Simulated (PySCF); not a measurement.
## Ionisation energy of Mt(93+) by level of theory

Mt(93+) [Ne] 3s2 3p4 [3p1/2^2 3p3/2^2, M_J = 2] → Mt(94+) [Ne] 3s2 3p3 [3p1/2^2 3p3/2^1, M_J = 3/2], as a difference of total energies. Calculation: PySCF 2.14, in an uncontracted even-tempered set (17 s from 44 bohr⁻², ratio 2.4; 15 p from 58 bohr⁻², ratio 2.4; 4 d from 190 bohr⁻², ratio 2.6; 4 f from 290 bohr⁻², ratio 2.6); the two-component X2C-1e Hamiltonian. Correlated levels: 1s2 frozen; the 44 highest virtual spinors dropped. "Screened" scales the spin-orbit matrix elements by Boettger's factors to mimic the two-electron term; Breit and QED terms are absent.

```json
{"method": "GHF (spin-free)", "ionisation energy (eV)": "15542.0"}
{"method": "GMP2 (spin-free)", "ionisation energy (eV)": "15543.7"}
{"method": "GHF (screened spin-orbit)", "ionisation energy (eV)": "14952.2"}
{"method": "GMP2 (screened spin-orbit)", "ionisation energy (eV)": "14953.2"}
```

Breit and QED terms and the two-electron picture change are absent.

The spin-free rows relax to the high-spin LS determinant and lack the spin-orbit shift.

The labels give the starting determinants; with spin-orbit coupling the two ends relaxed to ⟨J²⟩ = 6.00, ⟨L²⟩ = 3.55, ⟨S²⟩ = 1.58 and ⟨J²⟩ = 3.75, ⟨L²⟩ = 2.81, ⟨S²⟩ = 1.59.

For comparison: 14900 ± 400 eV (theoretical estimate listed by NIST; NIST Atomic Spectra Database, ionization energies).
